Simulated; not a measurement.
Molecule: dimethylsilyloxyboronic acid, C2H9BO3Si, net charge 0, singlet state. SMILES: C[SiH](C)OB(O)O
Structure (B3LYP-D3(BJ)/def2-TZVP minimum search):
```xyz
16

C     -2.1160     1.4315     0.5494
Si    -1.0514     0.4086    -0.5868
C     -1.6124    -1.3796    -0.6030
O      0.5164     0.5360    -0.0881
B      1.5976    -0.2088     0.3111
O      2.7790     0.4106     0.6064
O      1.5813    -1.5717     0.4450
H     -3.1568     1.4246     0.2168
H     -1.7774     2.4690     0.5722
H     -2.0850     1.0438     1.5703
H     -1.1140     0.9458    -1.9672
H     -1.5884    -1.8230     0.3963
H     -1.0070    -1.9923    -1.2758
H     -2.6445    -1.4422    -0.9569
H      2.7237     1.3630     0.4883
H      0.7376    -1.9756     0.2302
```

Cost and difference of B3LYP with the program in habitual basis sets for the atomisation energy (kcal/mol). Terms: 6-311+G** with 5d, 6d on Na to Ar; no spin-orbit coupling; 6-31G* and kin with 6d, 5d where marked; atomisation electronic, to ground-state atoms; dispersion terms only where a functional's name holds one; LANL2DZ with its own core potentials from Na on; non-relativistic; UHF or UKS for open shells; valence correlation only. CBS marks a two-point X^-3 extrapolation of the correlation energy; Hartree-Fock from the larger set. First-principles rows: single points at B3LYP-D3(BJ) geometries. Costs are core time of energy and forces over that of the cheapest set, on one shared machine, to one figure and rough; under a factor of 2 they don't order.

Coupled cluster is a level with limits of its own, used here on species with T1 under 0.025 (0.045 for open shells) and stable references: CCSD(T)/CBS(cc-pV(T+d)Z,cc-pV(Q+d)Z).

Value to compare with: 1575.3 kcal/mol.

```
level            relative cost  atomisation energy (kcal/mol)  difference
---------------  -------------  -----------------------------  ----------
B3LYP/STO-3G                1×                         1786.0       210.7
B3LYP/3-21G                 1×                         1507.5       -67.8
B3LYP/LANL2DZ               2×                         1475.4       -99.9
B3LYP/6-31G                 2×                         1464.4      -110.9
B3LYP/6-31G*                2×                         1543.5       -31.8
B3LYP/def2-SVP              3×                         1560.3       -15.0
B3LYP/cc-pVDZ               3×                         1522.4       -52.9
B3LYP/6-31G**               3×                         1557.7       -17.6
B3LYP/6-31+G*               4×                         1533.9       -41.4
B3LYP/6-311+G**             6×                         1539.8       -35.5
```

The dearest set gives -35.5 kcal/mol. A small set can land close by cancelling terms.
